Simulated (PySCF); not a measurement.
**A series of derivatives of C[Si]1(C)CCCO1**

Parent skeleton `[CH3:1][Si:2]1([CH3:3])[CH2:4][CH2:5][CH2:6][O:7]1`; one hydrogen on atom 5 is replaced by X. Hydrogens on one atom are averaged.

Computed data (PySCF): GIAO PBE0/pcSseg-1 shieldings, coordinates at the GFN2-xTB level. Non-relativistic Hamiltonian, no solvent, rapidly exchanging positions averaged, one computed conformer.

Referencing at the same level of theory: TMS for 13C (σref 186.93) and 29Si (σref 349.16) and 1H (σref 31.72); 17O (σref 336.08) vs H2O.

Parent (X = H): C1 0.4, Si2 32.5, C3 0.4, C4 14.1, C5 30.0, C6 71.6, O7 53.0, H(C1) 0.08, H(C3) 0.08 ppm. Effects are Δδ = δ(X) − δ(H), positive for deshielding.

(1) Give Δδ (ppm) for X = CH2SiH3, CN, SH, F, SSiH3, COCH3, OH, CH2NH2, OCHO.

(2) Which position responds most, and to which substituents?

Results:

(1) 
| X | SMILES | C1 | Si2 | C3 | C4 | C5 | C6 | O7 | H(C1) | H(C3) |
| --- | --- | --- | --- | --- | --- | --- | --- | --- | --- | --- |
| CH2SiH3 | C[Si]1(C)C[C@H](C[SiH3])CO1 | +0.5 | +1.6 | +0.2 | +13.7 | +10.8 | +5.5 | +6.1 | -0.01 | +0.03 |
| CN | C[Si]1(C)C[C@H](C#N)CO1 | -0.2 | +4.1 | +1.7 | +4.9 | -0.9 | +2.8 | -5.2 | +0.10 | +0.36 |
| SH | C[Si]1(C)C[C@@H](S)CO1 | +2.0 | +2.3 | -0.1 | +13.2 | +15.2 | +7.7 | -11.5 | +0.25 | +0.03 |
| F | C[Si]1(C)C[C@@H](F)CO1 | +1.2 | +3.1 | -0.3 | +7.9 | +67.8 | +6.5 | -12.5 | +0.13 | +0.09 |
| SSiH3 | C[Si]1(C)C[C@@H](S[SiH3])CO1 | +0.2 | +1.5 | +0.6 | +10.8 | +17.7 | +5.7 | +10.6 | +0.11 | +0.03 |
| COCH3 | CC(=O)[C@H]1CO[Si](C)(C)C1 | +1.2 | +4.9 | +0.4 | +1.4 | +28.0 | +0.6 | -5.1 | +0.25 | -0.05 |
| OH | C[Si]1(C)C[C@H](O)CO1 | +1.5 | +0.9 | -0.2 | +10.8 | +46.2 | +7.5 | -13.1 | +0.10 | +0.03 |
| CH2NH2 | C[Si]1(C)C[C@@H](CN)CO1 | +0.2 | +3.6 | +0.5 | +5.3 | +20.6 | +2.2 | +1.2 | +0.05 | -0.01 |
| OCHO | C[Si]1(C)C[C@H](OC=O)CO1 | +1.1 | +3.6 | -0.2 | +5.9 | +47.1 | +5.7 | -12.2 | +0.20 | +0.11 |

(2) C5: from -0.9 ppm with CN to +67.8 ppm with F.

Experimental scales use liquid or dissolved standards, which lie at an offset from isolated H2O (liquid H2O: subtract about 36 ppm).

Cost: 10 timed runs behind this (PBE0/pcSseg-1 NMR shielding; inputs of 19 to 25 atoms) needed 31 s to 2.3 min of wall time each (median 78 s), on one thread of Arm Neoverse N1 or Arm Neoverse V1. The hosts were shared, so the times are rough.
